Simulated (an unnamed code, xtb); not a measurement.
One start, two levels: [Al(Me)(OiPr)]+, ligands placed rigidly round Al1: bent 120.

```xyz
16

Al    -0.8391     0.4237    -1.8282
C     -0.6253     2.3190    -2.2998
H      0.4217     2.6070    -2.1471
H     -1.2732     2.9326    -1.6621
H     -0.8993     2.4628    -3.3520
O     -0.5178    -0.0731    -0.3365
C     -0.1252    -0.5717     0.9708
C      1.3395    -0.2400     1.1762
C     -0.4072    -2.0603     1.0123
H     -0.7477    -0.0401     1.6956
H      1.9524    -0.7786     0.4551
H      1.6448    -0.5268     2.1794
H      1.5064     0.8291     1.0564
H     -1.4486    -2.2566     0.7637
H      0.2316    -2.5860     0.3050
H     -0.2133    -2.4409     2.0114
```
Charge +1, spin multiplicity 1.

With GFN2-xTB in xtb the first stationary point (not proven a minimum (small imaginary modes left: 12i cm⁻¹)) lies 22.1 kcal/mol below the start; the intended bonds are there, in a shape that is linear; point group C1.

Question: What does B3LYP (VWN5)/def2-TZVP, restricted (unnamed code) give from the same start?

Answer: The same connectivity: the first stationary point (very flat minimum (lowest mode 9i cm⁻¹; its symmetry is not resolved)) lies 16.4 kcal/mol below the start; the intended bonds are there, in a shape that is linear; point group C1 (close to Cs).
Bond lengths (Å): Al1–C2 1.916, Al1–O6 1.602, C2–H3 1.091, C2–H4 1.092, C2–H5 1.091, O6–C7 1.463, C7–C8 1.515, C7–C9 1.515, C7–H10 1.092, C8–H11 1.092, C8–H12 1.091, C8–H13 1.091, C9–H14 1.091, C9–H15 1.092 (the first ones only); angles (°): C2–Al1–O6 179.4, Al1–C2–H3 109.4, Al1–C2–H4 109.4, Al1–C2–H5 109.4, H3–C2–H4 109.6, H3–C2–H5 109.6, H4–C2–H5 109.6, Al1–O6–C7 177.5, O6–C7–C8 108.6, O6–C7–C9 108.6, O6–C7–H10 104.5, C8–C7–C9 114.2, C8–C7–H10 110.2, C9–C7–H10 110.2 (the first ones only).  Bonds are judged by distance (1.2 times the sum of covalent radii, 1.32 for bridging hydrogen, 1.5 where pieces are held stiffly; atoms across a flat four-ring of two O, N, S or halogen bridges, and doubly bridged s-block atoms, are not joined).
